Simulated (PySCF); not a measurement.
Isomers of C2H7NSi.

All values: PBE0/pcSseg-1 (PySCF) at PBE0-D3(BJ)/def2-SVP geometries, gas phase, one conformer each.

Question: Rank by LUMO energy, highest first.
A. `[CH2:1]=[N:2][SiH2:3][CH3:4]` with C1–N2–Si3–C4 122°
B. `C/N=C/[SiH3]`
C. `[CH2:1]=[CH:2][SiH2:3][NH2:4]` with C1–C2–Si3–N4 125°, C2–Si3–N4–H 161° and -58°
D. `C/C=N\[SiH3]`

Answer: C (-0.43 eV), D (-0.61 eV), A (-0.77 eV), B (-0.91 eV).

Question: Rank by the lowest IAO charge on any atom, highest value first.
A. `[CH2:1]=[N:2][SiH2:3][CH3:4]` with C1–N2–Si3–C4 122°
B. `[CH2:1]=[CH:2][SiH2:3][NH2:4]` with C1–C2–Si3–N4 125°, C2–Si3–N4–H 161° and -58°
C. `C/C=N\[SiH3]`
D. `C/N=C/[SiH3]`

Answer: D (-0.301 e), C (-0.540 e), A (-0.721 e), B (-0.837 e).

Question: Rank by the highest Hirshfeld charge on any atom, lowest value first.
A. `C(/C)=N/[SiH3]`
B. `[CH2:1]=[CH:2][SiH2:3][NH2:4]` with C1–C2–Si3–N4 125°, C2–Si3–N4–H 161° and -58°
C. `[SiH3]/C=N/C`
D. `[CH2:1]=[N:2][SiH2:3][CH3:4]` with C1–N2–Si3–C4 122°

Answer: C (+0.308 e), A (+0.334 e), B (+0.357 e), D (+0.370 e).

All values together:

| SMILES | μ (D) | HOMO (eV) | LUMO (eV) | lowest IAO charge (e) | highest IAO charge (e) | lowest Hirshfeld charge (e) | highest Hirshfeld charge (e) |
| --- | --- | --- | --- | --- | --- | --- | --- |
| C=C[SiH2]N | 1.10 | -7.28 | -0.43 | -0.837 (N) | +0.889 (Si) | -0.320 (N) | +0.357 (Si) |
| C/C=N\[SiH3] | 2.23 | -6.87 | -0.61 | -0.540 (N) | +0.710 (Si) | -0.250 (N) | +0.334 (Si) |
| C/N=C/[SiH3] | 1.55 | -7.17 | -0.91 | -0.301 (C) | +0.593 (Si) | -0.134 (N) | +0.308 (Si) |
| C=N[SiH2]C | 1.24 | -7.02 | -0.77 | -0.721 (C) | +0.890 (Si) | -0.239 (N) | +0.370 (Si) |

Conformers: `[CH2:1]=[CH:2][SiH2:3][NH2:4]` with C1–C2–Si3–N4 125°, C2–Si3–N4–H 161° and -58°; `[CH2:1]=[N:2][SiH2:3][CH3:4]` with C1–N2–Si3–C4 122°.

Run times: 4 timed runs behind this (PBE0/pcSseg-1 NMR shielding; inputs of 11 atoms) needed 6.2 to 8.1 s of wall time each, on one thread of Arm Neoverse V1 (where recorded). Some hosts were shared with other jobs.
